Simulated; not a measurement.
The fermium ion Fm51+, 49 electrons, occupied as [Kr] 4d10 4f3 (the NIST ground configuration).

All-electron calculation, Dirac Kohn-Sham, PBEsol, spin-unpolarised, spherical densities, point nucleus; open shells are shared between the two j in proportion to 2j + 1. Program: a radial shooting solver on a logarithmic mesh with Libxc functionals.

Energy parts (eV):
part                       energy
total                  -901855.05
kinetic                1182669.91
electron-nucleus      -2269944.50
Hartree                 197667.81
exchange-correlation    -12248.26

Orbitals (lengths in bohr, moments of r in powers of bohr; r(max) is where P^2 peaks):
| orbital | occ. | eigenvalue (eV) | <r^4> | <r> | <1/r> | r(max) |
|---|---|---|---|---|---|---|
| 1s1/2 | 2 | -144986.9 | 1.231e-07 | 0.01197 | 145.0 | 0.006888 |
| 2s1/2 | 2 | -29953.07 | 0.00001595 | 0.04936 | 37.35 | 0.04244 |
| 2p1/2 | 2 | -29025.13 | 8.891e-06 | 0.03949 | 37.15 | 0.02950 |
| 2p3/2 | 4 | -23169.84 | 0.00001966 | 0.05088 | 25.12 | 0.03955 |
| 3s1/2 | 2 | -9535.757 | 0.0005529 | 0.1285 | 13.49 | 0.1203 |
| 3p1/2 | 2 | -9122.712 | 0.0004613 | 0.1202 | 13.35 | 0.1108 |
| 3p3/2 | 4 | -7725.078 | 0.0008070 | 0.1400 | 10.16 | 0.1302 |
| 3d3/2 | 4 | -7108.437 | 0.0004959 | 0.1201 | 10.04 | 0.09945 |
| 3d5/2 | 6 | -6839.580 | 0.0005773 | 0.1257 | 9.467 | 0.1045 |
| 4s1/2 | 2 | -4103.422 | 0.008980 | 0.2659 | 6.114 | 0.2601 |
| 4p1/2 | 2 | -3915.961 | 0.008714 | 0.2616 | 6.007 | 0.2547 |
| 4p3/2 | 4 | -3481.757 | 0.01348 | 0.2933 | 4.912 | 0.2876 |
| 4d3/2 | 4 | -3200.126 | 0.01224 | 0.2817 | 4.779 | 0.2715 |
| 4d5/2 | 6 | -3117.682 | 0.01363 | 0.2901 | 4.577 | 0.2801 |
| 4f5/2 | 1.28571 | -2774.475 | 0.009703 | 0.2629 | 4.389 | 0.2260 |
| 4f7/2 | 1.71429 | -2748.903 | 0.01017 | 0.2667 | 4.314 | 0.2294 |

The highest occupied level is 4f7/2 at -2748.9 eV. The density falls to 0.001 e/bohr^3 at r = 0.84 bohr.

Run time: the run behind this needed 0.17 s of wall time on one thread (processor not recorded).
